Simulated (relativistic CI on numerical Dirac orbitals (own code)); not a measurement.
Radial Dirac CI calculation of Ds²¹⁺: levels, rates and radial parameters.

Command:

```sh
python run_levels.py task.json out
```

Input:

```
atom Ds  Z=110  charge=21  electrons=89
nucleus A=282  rms_radius_fm=6.0522
hamiltonian dirac-coulomb  breit=on  qed=on  c_scale=1
orbitals kli  potential=per-configuration
slater_scale 1
correlation none
mixing on
configurations
  [Xe] 4f14 5d10 5f8 6s2 6p
  [Xe] 4f14 5d10 5f10 6p
  [Xe] 4f14 5d10 5f9 6s 6p
  [Xe] 4f14 5d10 5f6 6s2 6p3
  [Xe] 4f14 5d10 5f8 6s2 6d
  [Xe] 4f14 5d10 5f10 6s
  [Xe] 4f14 5d10 5f8 6s2 7s
  [Xe] 4f14 5d9 5f10 6s2
  [Xe] 4f14 5d10 5f8 6s2 8s
  [Xe] 4f14 5d10 5f8 6s 7s2
end
```

Hardware: one thread of Neoverse-V2, on a shared host. Rates were computed among at most 500 levels.

(1) How large is the problem, and how long does it take?

Results:

(1) 15788 determinants at the lowest M give 15788 levels; 85 SCF iterations in all; about 57 s of CPU and 0.88 GiB at the peak.
